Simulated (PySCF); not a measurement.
A PySCF script (with the pyscf-properties extension) for the NMR shieldings of SMILES [O+]1=C(C=C)C=C[O][AlH2-]1, C5H7AlO2, on a GFN2-xTB geometry:

```python
import basis_set_exchange as bse
import numpy as np
from pyscf import gto, dft
from pyscf.prop import nmr

atoms = """
C    -2.451943   -1.216267   -0.182009
C    -1.886949   -0.012211   -0.165225
C    -0.437425    0.165936   -0.044117
O     0.309960   -0.865378    0.047365
Al    2.096094   -1.075113    0.208353
O     2.317992    0.732139    0.180274
C     1.457965    1.659600    0.081910
C     0.093773    1.465579   -0.031732
H    -3.516133   -1.348844   -0.270893
H    -1.845877   -2.104764   -0.105502
H    -2.476312    0.889996   -0.240608
H     2.408354   -1.606527    1.621775
H     2.645473   -1.678273   -1.100032
H     1.843840    2.687704    0.089158
H    -0.563225    2.314412   -0.110628
"""
names = dict.fromkeys(["C", "O", "Al", "H"], "pcSseg-1")
basis = {el: gto.basis.parse(bse.get_basis(n, elements=[el], fmt="nwchem")) for el, n in names.items()}
mol = gto.M(atom=atoms, basis=basis, charge=0, verbose=0)
mf = dft.RKS(mol, xc="PBE0")
mf.grids.level = 2
mf.grids.alignment = dft.numint.BLKSIZE   # the property module wants whole blocks of grid points
mf.conv_tol = 1e-9
mf.kernel()

calc = nmr.RKS(mf)   # GIAO
C = mf.mo_coeff
Co = C[:, mf.mo_occ > 0]
resp = mf.gen_response(singlet=True, hermi=2)
def vind(x):   # induced exchange potential for any number of trial vectors
    d = np.einsum("pi,xij,qj->xpq", C, 2 * x.reshape(-1, C.shape[1], Co.shape[1]), Co, optimize=True)
    return np.einsum("xpq,pi,qj->xij", resp(d - d.transpose(0, 2, 1)), C, Co, optimize=True).ravel()
mo1, _ = nmr.rhf.solve_mo1(calc, with_cphf=vind)
sigma = calc.kernel(mo1)
for i, s in enumerate(sigma):   # ppm
    print("%2d %-2s %9.2f" % (i, mol.atom_pure_symbol(i), np.trace(s) / 3))
```

**Question.** What does it print?

**Answer.** 
```
 0 C      43.57
 1 C      45.21
 2 C      -2.52
 3 O      70.65
 4 Al    437.30
 5 O      24.79
 6 C      -4.13
 7 C      77.21
 8 H      25.23
 9 H      24.44
10 H      25.17
11 H      27.33
12 H      27.33
13 H      23.19
14 H      26.08
```

These numbers come from an equivalent density-fitted implementation of the same equations, which agrees with the script to about 0.01 ppm for H and up to a few tenths of a ppm for heavy atoms, so last digits may differ.

Size and cost of the density-fitted run: 178 basis functions, 82 s wall time on 1 thread of an Intel Xeon, shared host; peak memory 0.78 GiB.
